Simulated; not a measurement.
Molecule: C4, charge 0, multiplicity 3. 
Geometry from a B3LYP-D3(BJ)/def2-TZVP optimisation:
```xyz
4

C      0.0000     0.0000    -1.9483
C      0.0000     0.0000    -0.6434
C      0.0000     0.0000     0.6434
C      0.0000     0.0000     1.9483
```
Charge 0, spin multiplicity 3.

Property: vertical electron affinity (to the doublet state of charge -1; a negative value means that the extra electron is unbound and the number depends on the basis; each state is the SCF solution reached for its spin; the UHF <S^2> is 1.23 for the doublet (pure: 0.75) and 2.23 for the triplet (pure: 2.00); for the doublet T1 is 0.061), in eV. Frozen core in correlated methods unless marked; unrestricted references for open shells; no spin-orbit coupling. No relativistic terms. Anions need diffuse functions: plain sets have none, and the def2-D sets add few, on some elements no p functions. 

```json
[
 {"level": "SVWN5/def2-TZVPD", "program": "unnamed code", "vertical electron affinity (eV)": "3.90"},
 {"level": "PBE/def2-TZVPD", "program": "unnamed code", "vertical electron affinity (eV)": "3.62"},
 {"level": "r2SCAN/def2-TZVPD", "program": "unnamed code", "vertical electron affinity (eV)": "3.61"},
 {"level": "B3LYP/def2-TZVPD", "program": "unnamed code", "vertical electron affinity (eV)": "3.61"},
 {"level": "PBE0/def2-TZVPD", "program": "unnamed code", "vertical electron affinity (eV)": "3.56"},
 {"level": "BHLYP/def2-TZVPD", "program": "unnamed code", "vertical electron affinity (eV)": "3.37"},
 {"level": "CAM-B3LYP/def2-TZVPD", "program": "unnamed code", "vertical electron affinity (eV)": "3.61"},
 {"level": "wB97M-V/def2-TZVPD", "program": "unnamed code", "vertical electron affinity (eV)": "3.49"},
 {"level": "wB97X-V/def2-TZVPD", "program": "unnamed code", "vertical electron affinity (eV)": "3.55"},
 {"level": "wB97X/def2-TZVPD", "program": "unnamed code", "vertical electron affinity (eV)": "3.53"},
 {"level": "CCSD/aug-cc-pVDZ", "program": "unnamed code", "vertical electron affinity (eV)": "3.47"},
 {"level": "CCSD/aug-cc-pVTZ", "program": "unnamed code", "vertical electron affinity (eV)": "3.58"},
 {"level": "CCSD(T)/aug-cc-pVDZ", "program": "unnamed code", "vertical electron affinity (eV)": "3.59"},
 {"level": "CCSD(T)/aug-cc-pVTZ", "program": "unnamed code", "vertical electron affinity (eV)": "3.72"}
]
```
